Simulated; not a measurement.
Ideal-gas functions of C2H4FNSi, SMILES `FC1=N[SiH2]C1` at 400 K and 1 bar, from a frequency run at PBE0-D4/def2-TZVP.

Molar mass 89.14 g/mol, point group Cs (symmetry number 1), electronic degeneracy 1, moments of inertia 47.457, 157.384, 195.636 u Å². Harmonic wavenumbers (cm⁻¹, unscaled): 151, 439, 483, 539, 551, 651, 657, 783, 811, 862, 934, 965, 1078, 1091, 1274, 1429, 1692, 2246, 2255, 3098, 3157.

Use S(trans) = R[1.5 ln M + 2.5 ln T − 1.1517]; rotational temperatures θ = 24.2544 K / I; S(rot) = R[ln(√π/σ · √(T³/θAθBθC)) + 1.5]; for each mode x = 1.438777 ν̃/T, S = R[x/(eˣ − 1) − ln(1 − e⁻ˣ)] and H = RT x/(eˣ − 1); 1 cm⁻¹ = 0.0119627 kJ/mol; R = 8.31446 J/(mol·K).

Task: By hand: the entropy, in J/(mol·K).

Result: Translation 171.0. Rotation: θ = 0.5111, 0.1541, 0.124 K, giving 111.2. Vibration, mode by mode: 13.49, 5.33, 4.69, 4.00, 3.87, 2.91, 2.86, 2.00, 1.85, 1.60, 1.30, 1.19, 0.86, 0.82, 0.48, 0.30, 0.13, 0.02, 0.02, 0.00, 0.00, in all 47.7. Electronic 0.0. Sum 329.9 J/(mol·K).

Task: By hand: H − E and G − E in kJ/mol, counted from the electronic energy.

Result: Zero-point energy ½ × 25146 × 0.0119627 = 150.4; thermal vibration 12.2; translation, rotation and pV give 4 RT = 13.3. H − E = 175.9 kJ/mol, and G − E = 175.9 − 400 × 329.9/1000 = 43.9 kJ/mol.

Vibration gives 14 % of the entropy.

Wall-clock times of runs on this molecule (9 atoms): PBE0-D4/def2-TZVP relaxation, 32 s; PBE0-D4/def2-TZVP vibrational analysis, 3 min. They ran on 2 threads of Arm Neoverse V1. The hosts were shared with other jobs. The program was a development build.
